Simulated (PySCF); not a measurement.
A GIAO shielding run with PySCF (density fitting, non-relativistic, gas phase) on `InChI=1S/C2H8F3NSi2/c3-2(4,5)7-1-8-6/h1,6-8H2`:

```
$ OMP_NUM_THREADS=1 python probes_run.py task.json out

{"job": {"kind": "nmr", "xc": "PBE0", "basis": "pcSseg-1"}, "charge": 0, "multiplicity": 1}
N      1.968761     1.116146     0.147976
Si     1.548123    -0.457364     0.704563
C      0.371645    -1.194502    -0.622305
Si    -1.086473    -0.145619    -1.180614
C     -1.963641     0.482468     0.443018
F     -1.257221     1.456476     1.066416
F     -2.145373    -0.485328     1.365340
F     -3.184378     1.009350     0.213790
H      1.230840     1.793625     0.029859
H      2.765651     1.565901     0.569772
H      0.890694    -0.554836     2.013104
H      2.801142    -1.215117     0.717072
H     -0.007743    -2.136026    -0.223121
H      0.959645    -1.454706    -1.500892
H     -0.749878     1.098375    -1.874160
H     -2.149392    -0.869899    -1.881230
```

Hardware: 1 thread of an Arm Neoverse N1, shared host. The job also computes population analyses, field gradients.

Question: How large is the calculation?

Answer: 82 electrons, 190 basis functions and 1031 auxiliary functions.

Question: How long does it take, and how much memory does it need?

Answer: 54 s of wall time, with 13 SCF cycles and 4 response iterations; peak memory 0.84 GiB. Times on a shared host scatter by some tens of per cent.
